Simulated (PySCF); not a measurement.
**What went wrong, or what changed?**

The sound run of [Ra(H2O)]2+ (singlet) uses PySCF 2.14.0, RKS BP86, Ra CRENBL with ECP78, O def2-SVP, H def2-SVP; non-relativistic Hamiltonian with scalar-relativistic core potentials where named; density fitting; no spin-orbit coupling, grid (50, 194), threshold 1e-8 and 55 cycles at the relaxed geometry. This run, with dm0 from free metal ions and neutral atoms, differs:

```python
mol = gto.M(atom='''
Ra    -0.00000     0.00000    -0.11324
O     -0.00000     0.00000     2.56534
H      0.76908    -0.00000     3.18148
H     -0.76908     0.00000     3.18148''',
    basis={'Ra': 'CRENBL', 'O': 'def2-SVP', 'H': 'def2-SVP'},
    ecp={'Ra': 'CRENBL'},
    charge=7, spin=0)
mf = dft.RKS(mol, xc='B88,P86')
mf.grids.atom_grid = (50, 194)
mf = mf.density_fit()  # fitting sets: Ra AutoAux, O def2-universal-JKFIT, H def2-universal-JKFIT
mf.conv_tol = 1e-08; mf.max_cycle = 85
mf.kernel(dm0)
```

Q: What was changed, and how did it end?

A: The charge was changed. The program refused it. The cycle limit differs too. These settings are unsound on purpose: the numbers aren't the compound's.
```
RuntimeError: Electron number 13 and spin 0 are not consistent
Note mol.spin = 2S = Nalpha - Nbeta, not 2S+1
```

Run from Python with OMP_NUM_THREADS=2; the lines above give its settings.

One of the runs behind this, made with PySCF (4 atoms in its input), took 7 s (wall time) on 2 threads of Intel Xeon Platinum 8375C (Ice Lake). The host was shared with other jobs, which can slow a run.
